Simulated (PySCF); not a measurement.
Isomers of C6H13NOSi, mass 143.077 u with the commonest isotopes. Theory: PBE0/pcSseg-1 in PySCF (dipole) on a GFN2-xTB geometry, gas phase. One conformer each, none proved a minimum here; rigid rotors.

Task: Order these by rotational constant A, largest first.
A. `[CH3:1][N:2]([CH3:3])[C:4](=[O:5])[CH2:6]/[CH:7]=[CH:8]\[SiH3:9]` with C1–N2–C4–O5 5°, N2–C4–C6–C7 -75°, C4–C6–C7–C8 141°
B. `[CH2:1]=[C:2]([SiH2:3][NH2:4])[C:5](=[O:6])[CH2:7][CH2:8][CH3:9]` with C1–C2–Si3–N4 -112°, C2–Si3–N4–H 172° and -55°, C1–C2–C5–O6 175°, C2–C5–C7–C8 -179°, C5–C7–C8–C9 180°
C. `[CH3:1][O:2][C:3]1=[CH:4][C@@H:5]([CH2:6][NH2:7])[SiH2:8][CH2:9]1` with C1–O2–C3–C4 -1°, C4–C5–C6–N7 -171°, C5–C6–N7–H -59° and -178°
D. `[CH3:1][CH2:2][NH:3][C:4](=[O:5])[CH2:6]/[CH:7]=[CH:8]\[SiH3:9]` with C1–C2–N3–C4 116°, C2–N3–C4–O5 6°, N3–C4–C6–C7 70°, C4–C6–C7–C8 -110°
E. `[H]/[N:7]=[CH:6]/[C@H:5]1[CH2:4][Si:2]([CH3:1])([CH3:3])[O:9][CH2:8]1` with C4–C5–C6–N7 115°, C1–Si2–C4–C5 96°, Si2–C4–C5–C6 155°, C4–C5–C8–O9 -38°, C5–C8–O9–Si2 24°

Result: B (2939 MHz), E (2720 MHz), A (2612 MHz), C (2399 MHz), D (1817 MHz).

Task: Order these by rotational constant C, smallest first.
A. `[CH2:1]=[C:2]([SiH2:3][NH2:4])[C:5](=[O:6])[CH2:7][CH2:8][CH3:9]` with C1–C2–Si3–N4 -112°, C2–Si3–N4–H 172° and -55°, C1–C2–C5–O6 175°, C2–C5–C7–C8 -179°, C5–C7–C8–C9 180°
B. `[CH3:1][N:2]([CH3:3])[C:4](=[O:5])[CH2:6]/[CH:7]=[CH:8]\[SiH3:9]` with C1–N2–C4–O5 5°, N2–C4–C6–C7 -75°, C4–C6–C7–C8 141°
C. `[CH3:1][O:2][C:3]1=[CH:4][C@@H:5]([CH2:6][NH2:7])[SiH2:8][CH2:9]1` with C1–O2–C3–C4 -1°, C4–C5–C6–N7 -171°, C5–C6–N7–H -59° and -178°
D. `[H]/[N:7]=[CH:6]/[C@H:5]1[CH2:4][Si:2]([CH3:1])([CH3:3])[O:9][CH2:8]1` with C4–C5–C6–N7 115°, C1–Si2–C4–C5 96°, Si2–C4–C5–C6 155°, C4–C5–C8–O9 -38°, C5–C8–O9–Si2 24°
E. `[CH3:1][CH2:2][NH:3][C:4](=[O:5])[CH2:6]/[CH:7]=[CH:8]\[SiH3:9]` with C1–C2–N3–C4 116°, C2–N3–C4–O5 6°, N3–C4–C6–C7 70°, C4–C6–C7–C8 -110°

Result: A (567.5 MHz), B (601.8 MHz), E (619.4 MHz), C (652.5 MHz), D (757.2 MHz).

Task: Order these by dipole moment, smallest first.
A. `[CH3:1][N:2]([CH3:3])[C:4](=[O:5])[CH2:6]/[CH:7]=[CH:8]\[SiH3:9]` with C1–N2–C4–O5 5°, N2–C4–C6–C7 -75°, C4–C6–C7–C8 141°
B. `[H]/[N:7]=[CH:6]/[C@H:5]1[CH2:4][Si:2]([CH3:1])([CH3:3])[O:9][CH2:8]1` with C4–C5–C6–N7 115°, C1–Si2–C4–C5 96°, Si2–C4–C5–C6 155°, C4–C5–C8–O9 -38°, C5–C8–O9–Si2 24°
C. `[CH3:1][O:2][C:3]1=[CH:4][C@@H:5]([CH2:6][NH2:7])[SiH2:8][CH2:9]1` with C1–O2–C3–C4 -1°, C4–C5–C6–N7 -171°, C5–C6–N7–H -59° and -178°
D. `[CH3:1][CH2:2][NH:3][C:4](=[O:5])[CH2:6]/[CH:7]=[CH:8]\[SiH3:9]` with C1–C2–N3–C4 116°, C2–N3–C4–O5 6°, N3–C4–C6–C7 70°, C4–C6–C7–C8 -110°

Result: C (1.31 D), B (1.99 D), D (3.06 D), A (3.32 D).

```tsv
SMILES	point group	Ia (u·Å²)	Ib (u·Å²)	Ic (u·Å²)	κ	μa (D)	μb (D)	μc (D)
[H]/N=C/[C@@H]1CO[Si](C)(C)C1	C1	185.78	656.92	667.47	-0.99	0.31	0.69	1.84
C=C([SiH2]N)C(=O)CCC	C1	171.97	777.23	890.47	-0.93	0.87	1.59	0.50
COC1=C[C@@H](CN)[SiH2]C1	C1	210.66	603.82	774.51	-0.79	0.44	0.72	1.00
CN(C)C(=O)C/C=C\[SiH3]	C1	193.49	732.13	839.76	-0.91	1.16	3.07	0.53
CCNC(=O)C/C=C\[SiH3]	C1	278.15	660.39	815.94	-0.76	1.69	2.55	0.07
```

Run times: 5 timed runs behind this (PBE0/pcSseg-1 NMR shielding; inputs of 22 atoms) took 54 to 94 s of wall time each (median 86 s), on one thread of Arm Neoverse N1 or Arm Neoverse V1. The hosts were shared with other jobs.
